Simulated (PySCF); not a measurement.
Computed properties of CLi6, SMILES [Li][C]([Li])([Li])([Li])(->[Li])->[Li]

CLi6, SMILES [Li][C]([Li])([Li])([Li])(->[Li])->[Li]. Geometry optimised at B3LYP-D3(BJ)/def2-TZVP. Other conformers were not sampled. All values are computed for the isolated molecule unless a solvent is named; none is compared with measurement here.

**Structure.** The optimised structure has Oh symmetry. All 15 harmonic modes at B3LYP-D3(BJ)/def2-TZVP (PySCF) are real, so it is a minimum.

**Vibrations.** The strongest infrared lines (harmonic, unscaled, degenerate partners summed) lie at 287 cm⁻¹ (392 km/mol, Li 77 %, C 23 %), 644 cm⁻¹ (3 km/mol, C 54 %, Li 46 %). The softest mode is at 202 cm⁻¹ and the zero-point energy is 8.1 kcal/mol.

**Electronic structure.** ωB97X/def2-TZVPD (PySCF) places the frontier levels at -4.03 and -0.14 eV, a gap of 3.89 eV, and gives a dipole moment of 0.00 D and a mean polarisability of 653.2 bohr³. PBE/def2-TZVPD (PySCF) at the same geometry gives -2.82 and -1.69 eV, so its gap is 2.76 eV narrower. An orbital gap is neither the optical nor the fundamental gap.

**Excitations.** TDDFT-M06-2X/def2-SVPD (PySCF) has S1 at 1.35 eV (916 nm, f = 1.297, bright); the most intense of the 10 singlets computed lies at 1.35 eV (f = 1.30). Strengths of degenerate partners are summed. T1 (TDA) is at 0.38 eV. TDDFT-PBE/def2-SVPD (PySCF) puts S1 at 1.42 eV.

**NMR.** GIAO shifts at B3LYP/pcSseg-2 (PySCF) (non-relativistic, atoms alike by connectivity averaged): ¹³C at 65.7 ppm against TMS.
